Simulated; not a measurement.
A set of 12 reactions (redistribution), with CCSD(T)/CBS values in kJ/mol:

```json
{"reaction": "`[F][GaH][SH]` + `C[CH2][GeH]([SiH3])[Cl]` → `C[CH2][Ga]([F])[SH]` + `[SiH3][GeH2][Cl]`", "ΔE": "1.2"}
{"reaction": "`[SiH3][SbH2]` + `O[B]([AlH2])CCl` → `ClC[SiH2][SbH2]` + `O[BH][AlH2]`", "ΔE": "37.5"}
{"reaction": "`B[CH2][AlH][CH3]` + `[CH3][GeH2][CH2]N` → `[CH3][AlH][GeH2][CH3]` + `BCCN`", "ΔE": "35.9"}
{"reaction": "`[Cl][Sc]([Cl])[Cl]` + `FC1C[SiH2][SiH2]1` → `[F][Sc]([Cl])[Cl]` + `ClC1C[SiH2][SiH2]1`", "ΔE": "-46.0"}
{"reaction": "`CC(C)(C)[NH][Zr]([F])([F])[F]` + `[CH3][GeH]([F])[Cl]` → `[F][Zr]([F])([F])[Cl]` + `[CH3][GeH]([F])[NH]C(C)(C)C`", "ΔE": "-24.3"}
{"reaction": "`C=C=N[SiH](F)F` + `OC[SiH2]Cl` → `OC[SiH](F)F` + `C=C=N[SiH2]Cl`", "ΔE": "9.2"}
{"reaction": "`CBC1[SiH2][SiH2]1` + `CN([SiH3])[SiH3]` → `CBN([SiH3])[SiH3]` + `CC1[SiH2][SiH2]1`", "ΔE": "-91.7"}
{"reaction": "`F[CH2][SnH2][Cl]` + `[CH3][In]([SiH3])[Cl]` → `F[CH2][SnH2][SiH3]` + `[CH3][In]([Cl])[Cl]`", "ΔE": "-23.0"}
{"reaction": "`FBO[SiH2][SiH3]` + `C[O][GeH]([Cl])[O]C` → `[SiH3][SiH2]OBCl` + `C[O][GeH]([F])[O]C`", "ΔE": "67.8"}
{"reaction": "`[SiH3]B(Cl)[SeH]` + `CN[SiH2]F` → `CB(Cl)[SeH]` + `F[SiH2]N[SiH3]`", "ΔE": "-153.2"}
{"reaction": "`[NH]=[W](=[NH])([F])[Cl]` + `[CH3][Al]([SH])[SH]` → `[CH3][W](=[NH])(=[NH])[Cl]` + `[F][Al]([SH])[SH]`", "ΔE": "-60.0"}
{"reaction": "`[F][Ga]([F])[I]` + `C=C([SiH3])CC` → `[CH3][Ga]([F])[I]` + `C=C([SiH3])CF`", "ΔE": "103.9"}
```

Computed with an electronic-structure code on PBE0-D4/def2-TZVP structures; ΔE is electronic, products minus reactants. CCSD(T)/CBS adds triple-zeta CCSD(T) − MP2 to the extrapolated MP2 energy (def2 sets, frozen cores). This one scheme is used for every species. Functionals use def2-TZVPP. B3LYP here is the variant with VWN-RPA as its local correlation; programs differ in this. def2 core potentials past Kr. For Ga, Ge, I, In, Sb, Sc, Se, Sn, W, Zr outer-core shells are correlated without core-valence functions, which leaves a few kJ/mol of doubt a bond. Scalar relativity is left out up to krypton. One conformer a species, not always the lowest. Close contacts that the SMILES don't draw, and that count in the energies: Cl···Al 2.60 Å in `O[B]([AlH2])CCl`.

Problem. Give the mean, mean absolute and largest difference (level minus CCSD(T)/CBS, kJ/mol) for: PBE-D4, PBE0-D4, ωB97X-V, B2PLYP, PBE0, B3LYP, HF/def2-TZVPP, MP2/def2-TZVPP, CCSD/def2-TZVPP, CCSD(T)/def2-TZVPP, MP2/def2-QZVPP, SCS-MP2/def2-QZVPP, HF/CBS(def2), MP2/CBS(def2). (Best estimate.)

Solution. Computed: 
| level | mean | mean absolute | largest |
| --- | --- | --- | --- |
| PBE-D4 | 3.9 | 6.5 | 23.4 |
| PBE0-D4 | 3.0 | 4.9 | 16.5 |
| ωB97X-V | 2.1 | 3.4 | 17.3 |
| B2PLYP | 1.1 | 1.7 | 8.7 |
| PBE0 | 2.9 | 5.4 | 17.5 |
| B3LYP | 1.7 | 4.8 | 15.5 |
| HF/def2-TZVPP | 0.0 | 6.3 | 23.1 |
| MP2/def2-TZVPP | 0.2 | 5.0 | 13.9 |
| CCSD/def2-TZVPP | 0.6 | 1.7 | 5.4 |
| CCSD(T)/def2-TZVPP | 1.1 | 1.7 | 5.7 |
| MP2/def2-QZVPP | -0.6 | 4.8 | 11.6 |
| SCS-MP2/def2-QZVPP | -0.4 | 3.6 | 10.9 |
| HF/CBS(def2) | -0.2 | 6.3 | 21.8 |
| MP2/CBS(def2) | -0.9 | 4.2 | -10.8 |

The largest T1 diagnostic in the set is 0.020, for `[CH3][W](=[NH])(=[NH])[Cl]` (customary mark 0.02).

CCSD(T)/CBS is a level of theory with its own doubt, and the functionals carry their triple-zeta basis error, so these figures describe this set and don't rank the functionals.

Wall times of runs on species here (4 to 22 atoms): PBE-D4/def2-TZVPP single point (48 runs), 0.7 to 13 s each on 2 to 6 threads, plus one NVIDIA H100 GPU for 5 of the runs; PBE0-D4/def2-TZVPP single point (48 runs), 0.7 to 14 s each on 2 to 6 threads, plus one NVIDIA H100 GPU for 5 of the runs; CCSD(T)/def2-QZVPP single point (4 runs), 6.5 to 17 s each on one NVIDIA H100 GPU, with 2 threads; MP2/def2-QZVPP single point (44 runs), 3.4 to 39 s each on 2 to 6 threads, plus one NVIDIA H100 GPU for 6 of the runs; CCSD(T)/def2-TZVPP single point (48 runs), 2 s to 12 min each on 2 to 6 threads, plus one NVIDIA H100 GPU for 9 of the runs; PBE0-D4/def2-TZVP vibrational analysis (29 runs), 17 s to 3.8 min each on 2 to 4 threads, plus one NVIDIA H100 GPU for 2 of the runs. They ran on various AMD EPYC, Arm Neoverse and Intel Xeon processors (where recorded). Some hosts and some GPUs were shared with other jobs. The program was a development build.
